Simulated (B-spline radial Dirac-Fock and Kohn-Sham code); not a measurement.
Kohn-Sham estimates against Dirac-Fock for the levels of Fm⁺

System: fermium as Fm⁺ in the configuration [Rn] 5f13 (not the ground configuration).

The density-functional columns are spherical, spin-unpolarised Dirac-Kohn-Sham results without Breit or QED terms: −ε is minus the orbital energy of the initial state and ΔSCF the difference of two total energies. The reference in the last column comes from ΔSCF Dirac-Fock with Breit, self-energy and vacuum polarisation, finite nucleus, configuration average. All numbers are from a B-spline atomic structure program, in eV; a selection of levels is shown. The Kohn-Sham columns are given as differences from the reference. For the 1s level of heavy atoms much of the gap between ΔSCF and the reference is the Breit and QED part, -991.4 eV here; for other levels the error of the functional can be larger.

```tsv
level	PBE −ε − DF	PBE ΔSCF − DF	Dirac-Fock
1s	+214.6	+1105.2	141923.5
2s	-161.7	+8.3	27588.2
2p1/2	-78.3	+149.7	26645.0
2p3/2	-149.7	+15.0	20870.1
3s	-116.7	-68.0	7218.2
3p1/2	-90.1	-36.2	6788.5
3p3/2	-96.2	-52.6	5418.5
3d3/2	-71.2	-17.1	4758.0
3d5/2	-75.3	-24.5	4497.6
4s	-69.2	-49.7	1962.0
4p1/2	-58.2	-38.4	1762.6
4p3/2	-56.8	-39.7	1387.6
4d3/2	-41.8	-24.3	1074.8
4d5/2	-41.5	-24.7	1008.2
5s	-26.4	-17.5	460.5
5p1/2	-20.8	-12.1	377.0
5p3/2	-22.4	-14.5	281.9
5d3/2	-12.9	-5.4	158.3
5d5/2	-12.9	-5.6	144.0
5f	-2.1	+4.1	8.73
6s	-7.8	-1.6	69.30
6p1/2	-4.3	+1.6	43.08
6p3/2	-3.7	+1.7	28.50
```

Values without a named source are computed, but for edge energies of neutral atoms, which are taken from tables.
